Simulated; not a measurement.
Reaction (ligand exchange at the Sn–S bond): `C[S][Sn][OH]` + NH₃ → `[NH2][Sn][OH]` + CH₃SH

Computed with an electronic-structure code on PBE0-D4/def2-TZVP structures; ΔE is electronic, products minus reactants. CCSD(T)/CBS is the MP2 limit (def2-TZVPP, def2-QZVPP) plus CCSD(T) − MP2 in def2-TZVPP, frozen cores. This one scheme is used for every species. Functionals use def2-TZVPP. Elements past krypton have def2 core potentials. For Sn outer-core shells are correlated without core-valence functions, which leaves a few kJ/mol of doubt a bond. Each species was taken in one conformer, which may not be the lowest.

```csv
level,ΔE (eV)
BHLYP-D4,0.63
BLYP,0.57
r2SCAN,0.63
MP2/def2-SVP,0.60
CCSD/def2-SVP,0.58
SCS-MP2/def2-TZVPP,0.54
SCS-MP2/def2-QZVPP,0.56
HF/CBS(def2),0.47
```

(1) What does CCSD(T)/CBS give? (Best estimate.)

(2) What do rigid-rotor, harmonic-oscillator terms from PBE0-D4/def2-TZVP frequencies (298.15 K, 1 bar) make of the CCSD(T)/CBS value? (Estimate.)

Largest T1 diagnostic among the species: 0.017.

Results:

(1) The calculation gave: +0.60 eV. The listed levels differ from it by 0.03, -0.03, 0.03, 0.00, -0.02, -0.06, -0.04, -0.13 eV.

(2) The calculation gave: ΔZPE = -0.08 eV, ΔH = +0.50 eV, ΔS = 15 J/(mol·K), ΔG = +0.46 eV.

In def2-TZVPP, CCSD(T) changes the Hartree–Fock value by +0.08 eV (the triples alone add +0.03 eV) and MP2 changes it by +0.12 eV. Leaving LDA and LC-ωPBE aside and taking each functional with its dispersion term where it has one, the values, not all of them listed here, spread over 0.15 eV, from ωB97X-V to revPBE-D4. The D4 term adds +0.08 eV with B3LYP and +0.04 eV with PBE0; it sums over pairs of atoms, weighted by their polarisabilities, and B3LYP, whose exchange is more repulsive, gets the larger term.

B3LYP here is the variant with VWN-RPA as its local correlation; programs differ in this.

CCSD(T)/CBS has its own doubt, a few kJ/mol and more with outer-core shells, so smaller differences from it don't rank the levels.

Wall-clock times of runs on species here (4 to 8 atoms): revPBE-D4/def2-TZVPP single point (4 runs), 0.3 to 1.6 s each; LC-wPBE/def2-TZVPP single point (3 runs), 0.4 to 1 s each; BHLYP-D4/def2-TZVPP single point (4 runs), 0.4 to 2.4 s each; PBE0-D4/def2-TZVP relaxation (4 runs), 2.4 to 24 s each; CCSD(T)/def2-TZVPP single point (4 runs), 1.4 to 57 s each; PBE0-D4/def2-TZVP vibrational analysis (4 runs), 7.5 to 93 s each. They ran on 2 to 4 threads of various AMD EPYC, Arm Neoverse and Intel Xeon processors. The hosts were shared with other jobs. The program was a development build.
